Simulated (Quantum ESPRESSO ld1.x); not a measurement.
Question: Es I, 99 electrons, occupied as [Rn] 5f11 7s1.5 7p0.5 (fractional occupations, a model configuration). All-electron calculation, Dirac Kohn-Sham, PBE, spin-unpolarised, spherical densities, point nucleus; open shells fill j = l - 1/2 first. Program: ld1.x of Quantum ESPRESSO 7.5.

Spin-orbit splittings of the eigenvalues, e(l+1/2) - e(l-1/2), with zeta = 2 splitting/(2l+1) and mean radii in bohr:

shell  occ.  splitting (eV)  zeta (eV)  <r> j=l-1/2  <r> j=l+1/2
2p        6            5558       3705      0.04023      0.05148
3p        6            1305      870.2       0.1228       0.1430
3d       10           252.3      100.9       0.1227       0.1285
4p        6           352.7      235.2       0.2808       0.3193
4d       10               ?          ?       0.3133       0.3243
4f       14           17.34      4.955       0.3076       0.3129
5p        6           90.43      60.29       0.5964       0.6776
5d       10           13.38      5.350       0.7430       0.7709
5f       11           1.773     0.5067        1.141        1.193
6p        6           13.73      9.154        1.432        1.718
7p      0.5          0.6024     0.4016        5.347        6.572

Estimate the 4d splitting.

Answer: 62.85 eV (zeta = 25.14 eV).

Timing: the run behind this needed 0.96 s on one thread (processor not recorded).
